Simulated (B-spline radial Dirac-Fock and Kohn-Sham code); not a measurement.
Method: configuration-average Dirac-Fock orbitals. Computed with a radial atomic solver.

Q: This computed X-ray form factor belongs to an atom or ion in its tabulated ground configuration. Which?

| sin θ/λ (Å⁻¹) | f₀ |
| --- | --- |
| 0.1 | 64.644 |
| 0.15 | 64.203 |
| 0.2 | 63.596 |
| 0.25 | 62.830 |
| 0.3 | 61.917 |
| 0.4 | 59.699 |
| 0.5 | 57.057 |
| 0.8 | 47.801 |
| 4 | 10.662 |

A: Lr³⁸⁺, with 65 electrons in [Kr] 4d10 4f14 5s2 5p3. f₀ tends to the number of electrons as s goes to zero, which the first rows give only roughly, and the rate of fall reflects the nuclear charge, 103.

Q: This computed X-ray form factor belongs to an atom or ion in its tabulated ground configuration. Which?

```tsv
sin θ/λ (Å⁻¹)	f₀
0.1	27.927
0.6	12.234
0.8	9.107
0.9	8.132
1	7.417
2.5	2.907
3.5	1.677
5	1.140
6	0.964
```

A: Zn, with 30 electrons in [Ar] 3d10 4s2. f₀ tends to the number of electrons as s goes to zero, which the first rows give only roughly, and the rate of fall reflects the nuclear charge, 30.

Q: This computed X-ray form factor belongs to an atom or ion in its tabulated ground configuration. Which?

```
sin θ/λ (Å⁻¹)      f₀
         0.05  69.733
         0.25  63.951
          0.3  61.651
         0.35  59.171
          1.2  26.770
            3  11.057
            4   7.478
            5   5.541
            6   4.640
```

A: At¹⁵⁺, with 70 electrons in [Xe] 4f14 5d2. f₀ tends to the number of electrons as s goes to zero, which the first rows give only roughly, and the rate of fall reflects the nuclear charge, 85.

Q: This computed X-ray form factor belongs to an atom or ion in its tabulated ground configuration. Which?

| sin θ/λ (Å⁻¹) | f₀ |
| --- | --- |
| 0.1 | 30.029 |
| 0.3 | 24.589 |
| 0.35 | 23.099 |
| 0.7 | 14.467 |
| 0.8 | 12.598 |
| 1.6 | 6.059 |
| 1.8 | 5.528 |
| 4 | 1.885 |
| 5 | 1.383 |

A: Kr⁵⁺, with 31 electrons in [Ar] 3d10 4s2 4p1. f₀ tends to the number of electrons as s goes to zero, which the first rows give only roughly, and the rate of fall reflects the nuclear charge, 36.
